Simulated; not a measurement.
# Ligand exchange: C2H10Si3 + Mg(NH2)2 → C2H11NSi3 + MgH(NH2)

Gas-phase species: C2H10Si3 `C=C[SiH]([SiH3])[SiH3]`, singlet; Mg(NH2)2, singlet; C2H11NSi3 `C=C[Si](N)([SiH3])[SiH3]`, singlet; MgH(NH2), singlet. The partners trade H for NH2: Si–H and Mg–NH2 bonds give way to Si–NH2 and Mg–H.

Shapes, held fixed at every level: PBE0-D4/def2-TZVP. Flexible molecules stand in one conformer, not always the lowest. Programs: an electronic-structure code. Electronic energies: no zero-point or thermal term.

```
               level                    kind  ΔE (kJ/mol)  less CCSD(T)/def2-TZVPP
       HF/def2-TZVPP            Hartree–Fock        +10.5                     -5.4
   PBE-D4/def2-TZVPP                     GGA        +11.1                     -4.8
r2SCAN-D4/def2-TZVPP                meta-GGA        +14.2                     -1.7
 B3LYP-D4/def2-TZVPP           global hybrid         +9.2                     -6.7
  PBE0-D4/def2-TZVPP           global hybrid         +9.0                     -6.9
  wB97X-V/def2-TZVPP  range-separated hybrid         +9.8                     -6.1
  CCSD(T)/def2-TZVPP   coupled cluster or CI        +15.9                      0.0
```

The highest level, CCSD(T)/def2-TZVPP, gives ΔE = +15.9 kJ/mol; the levels span +9.0 to +15.9. The column of differences is taken from that level and isn't an error. No measured value is set beside it here. Outer-core shells of Mg are correlated, in sets that cover them unevenly.

Run times: 26 timed runs behind this (inputs of 5 to 17 atoms) needed 0.77 to 43 s of wall time each (median 2.7 s), on 2 to 3 threads of AMD EPYC 7R13 (where recorded), plus one NVIDIA H100 GPU for 12 of the runs. Some hosts and some GPUs were shared, and the program was a development build.
